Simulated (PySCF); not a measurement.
C₄H₄F₃P: full NMR table

| Quantity | Value |
| --- | --- |
| Formula | C4H4F3P |
| SMILES | C=C/P=C\C(F)(F)F |
| Point group of the computed structure | C1 |
| Carbon signals | 4 |
| Proton signals | 4 |

Numbering as in the mapped SMILES `[CH2:1]=[CH:2]/[P:3]=[CH:4]\[C:5]([F:6])([F:7])[F:8]`. Hydrogens are named by the atom that carries them. Ha(C1) is cis to P3; Hb(C1) is trans to P3.

- NMR shieldings at PBE0/pcSseg-1/GIAO
- GFN2-xTB structure
- program: PySCF 2.14
- one averaged value for each set of equivalent atoms, one conformer, isolated molecule, no relativistic terms

Shifts are taken against calculated references (same method and geometry level): TMS for ¹H (31.72 ppm) and ¹³C (186.93 ppm); ¹⁹F (170.95 ppm) against CFCl3; ³¹P (318.38 ppm) against H3PO4.

| carbon | δC, type | δH (multiplicity) | HMBC from (2–3 bonds) | span of the C tensor (ppm) |
| --- | --- | --- | --- | --- |
| C1 | 137.4, CH2 | Ha(C1) 5.97 (m); Hb(C1) 6.34 (m) | H(C2) | 233 |
| C2 | 148.2, CH | 6.93 (m) | H(C4), Hb(C1), Ha(C1) | 213 |
| C4 | 185.8, CH | 8.76 (m) | H(C2) | 327 |
| C5 | 130.7, C | – | H(C4) | 20 |

Other nuclei:
```json
{"atoms": "F6/F7/F8", "nucleus": "¹⁹F", "environment": "fluorine of a CF3 group", "δ (ppm)": "-60.0", "σ (ppm)": "230.9"}
{"atoms": "P3", "nucleus": "³¹P", "environment": "phosphorus bonded to 2 C", "δ (ppm)": "357.2", "σ (ppm)": "-38.8"}
```

1. δC 185.8: carbon double-bonded to a heavier main-group atom.
2. δC 148.2: alkene CH; an sp2 carbon of a C=C bond.
3. δC 137.4: terminal =CH2 carbon; the olefinic region.
4. δC 130.7: CF3 carbon; 3 electronegative neighbours deshield it.
5. δH 8.76: hydrogen on a carbon double-bonded to a heavier main-group atom.

Splittings by ¹⁹F and ³¹P in the carbon and heteronuclear signals aren't shown, as no couplings were computed. Shifts are as computed. Against solution values, carbons near 30 ppm lie about +3 ppm off and those near 130 ppm about +5 ppm. Of 1211 compounds with measured shifts, 218 miss one by over three times the rms of a fit or turn the order of signals round; such compounds aren't used in these exercises. Unscaled 19F shifts against computed CFCl3 carry errors that often reach 10 to 50 ppm. Experimental scales use liquid or dissolved standards, which lie at an offset from isolated H3PO4. Multiplicities follow the n + 1 count of equivalent neighbours, as no J values were calculated; m marks all less simple cases, F and P coupling included.

Run time: the PBE0/pcSseg-1 NMR shielding run behind this (12 atoms in its input) took 88 s on one thread (processor not recorded).
